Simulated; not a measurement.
Reactions of CH7BGaN, SMILES `C[B](N)[GaH2]`.

Computed with an electronic-structure code on PBE0-D4/def2-TZVP structures; ΔE is electronic, products minus reactants. CBS: MP2 limit from def2 TZ/QZ plus the TZ coupled-cluster correction, frozen cores. This one scheme is used for every species. Functionals use def2-TZVPP. def2 core potentials past Kr. For Ga, Ge, Se, Te outer-core shells are correlated without core-valence functions, which leaves a few kJ/mol of doubt a bond. Scalar relativity is left out up to krypton. Each species was taken in one conformer, which may not be the lowest. Close contacts that the SMILES don't draw, and that count in the energies: Ga···O 2.10 Å in `[CH3][Al]([OH])[Se][GaH2]`.

| reaction | CCSD(T)/CBS(def2) (kJ/mol) |
| --- | --- |
| `C[B](N)[GaH2]` + `F[SiH2]P` → `P[SiH2][GaH2]` + `CB(N)F` | -48 |
| `C[B](N)[GaH2]` + `[F][GeH2][SiH2][SiH3]` → `CB(N)[SiH2][SiH3]` + `[F][GeH2][GaH2]` | -21 |
| `C[B](N)[GaH2]` + `[CH3][Al]([OH])[SeH]` → `[CH3][Al]([OH])[Se][GaH2]` + `CBN` | -177 |
| `C[B](N)[GaH2]` + `O[SiH3]` → `CB(N)O[SiH3]` + `[GaH3]` | ? |
| `C[B](N)[GaH2]` + `O[SiH2][SiH2]F` → `F[SiH2][GaH2]` + `CB(N)[SiH2]O` | -14 |
| `C[B](N)[GaH2]` + `B1CN1` → `[GaH2][N]1BC1` + `CBN` | -92 |
| `C[B](N)[GaH2]` + `C[Se][Ge]([CH3])([F])[Cl]` → `C[Se][B](N)[GaH2]` + `[CH3][Ge]([CH3])([F])[Cl]` | ? |
| `C[B](N)[GaH2]` + `[SiH3][SiH2][TeH]` → `C[B]([GaH2])[TeH]` + `N[SiH2][SiH3]` | ? |
| `C[B](N)[GaH2]` + `N#C[SiH2][GaH2]` → `CB(N)[SiH2]C#N` + `[GaH2][GaH2]` | -34 |
| `C[B](N)[GaH2]` + `[SiH3][SiH2]CCl` → `CB(N)Cl` + `[SiH3][SiH2][CH2][GaH2]` | -195 |

Question: Fill in the missing values. (Estimate.)

Answer: The calculation gave: `C[B](N)[GaH2]` + `O[SiH3]` → `CB(N)O[SiH3]` + `[GaH3]`: -134.5 kJ/mol; `C[B](N)[GaH2]` + `C[Se][Ge]([CH3])([F])[Cl]` → `C[Se][B](N)[GaH2]` + `[CH3][Ge]([CH3])([F])[Cl]`: -10.7 kJ/mol; `C[B](N)[GaH2]` + `[SiH3][SiH2][TeH]` → `C[B]([GaH2])[TeH]` + `N[SiH2][SiH3]`: +72.9 kJ/mol.

Largest T1 diagnostic: 0.014, for `C[B]([GaH2])[TeH]`.

Wall times of runs on species here (4 to 15 atoms): PBE0-D4/def2-TZVPP single point (30 runs), 0.75 to 8.5 s each on 2 to 4 threads, plus one NVIDIA H100 GPU for 3 of the runs; PBE0-D4/def2-TZVP vibrational analysis (20 runs), 14 s to 5.3 min each on 2 to 4 threads, plus one NVIDIA H100 GPU for 2 of the runs. They ran on various AMD EPYC, Arm Neoverse and Intel Xeon processors (where recorded). Some hosts and some GPUs were shared, so the times are rough. The program was a development build.
